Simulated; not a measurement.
Reactions of `CO[Si](F)(Cl)SC`.

Computed with an electronic-structure code on PBE0-D4/def2-TZVP structures; ΔE is electronic, products minus reactants. CCSD(T)/CBS is the MP2 limit (def2-TZVPP, def2-QZVPP) plus CCSD(T) − MP2 in def2-TZVPP, frozen cores. This one scheme is used for every species. Functionals use def2-TZVPP. Elements past krypton have def2 core potentials. For Ge, I, Se outer-core shells are correlated without core-valence functions, which leaves a few kJ/mol of doubt a bond. Scalar relativity is left out up to krypton. One conformer a species, not always the lowest.

```tsv
reaction	ωB97X-V (kcal/mol)	CCSD(T)/CBS(def2) (kcal/mol)
`CO[Si](F)(Cl)SC` + `Cl[SiH2]I` → `CO[Si](F)(Cl)Cl` + `CS[SiH2]I`	-1.6	-2.1
`CO[Si](F)(Cl)SC` + `FC1([SiH3])C=C1` → `CO[Si](F)(F)SC` + `[SiH3]C1(Cl)C=C1`	-13.5	-16.7
`CO[Si](F)(Cl)SC` + H–F → `CS[Si](F)(F)Cl` + CH₃OH	-8.1	-7.0
`CO[Si](F)(Cl)SC` + HCl → `CO[Si](F)(Cl)Cl` + CH₃SH	-8.8	-8.4
`CO[Si](F)(Cl)SC` + `FCS` → `CO[Si](F)(S)Cl` + `CSCF`	-2.7	-2.8
`CO[Si](F)(Cl)SC` + CH₃NH₂ → `CN[Si](F)(Cl)OC` + CH₃SH	-3.4	-3.2
`CO[Si](F)(Cl)SC` + `[CH3][GeH]([Cl])[SeH]` → `CO[Si](F)(Cl)[SeH]` + `C[S][GeH]([CH3])[Cl]`	5.0	4.4
`CO[Si](F)(Cl)SC` + H₂ → `CO[SiH](Cl)SC` + H–F	31.5	30.5
`CO[Si](F)(Cl)SC` + H₂S → `CO[Si](F)(S)Cl` + CH₃SH	0.3	0.4
`CO[Si](F)(Cl)SC` + `COC=N` → `CO[SiH](F)SC` + `COC(=N)Cl`	40.7	41.8
```

Largest T1 diagnostic: 0.014, for `COC=N`.

Wall-clock times of runs on species here: PBE0-D4/def2-TZVP vibrational analysis (17 runs), 0.15 s to 3.1 min each. They ran on 2 to 4 threads of Arm Neoverse V1 or Intel Xeon 6975P-C (where recorded), plus one NVIDIA H100 GPU for one of the runs. Some shared hosts and GPUs; development build.
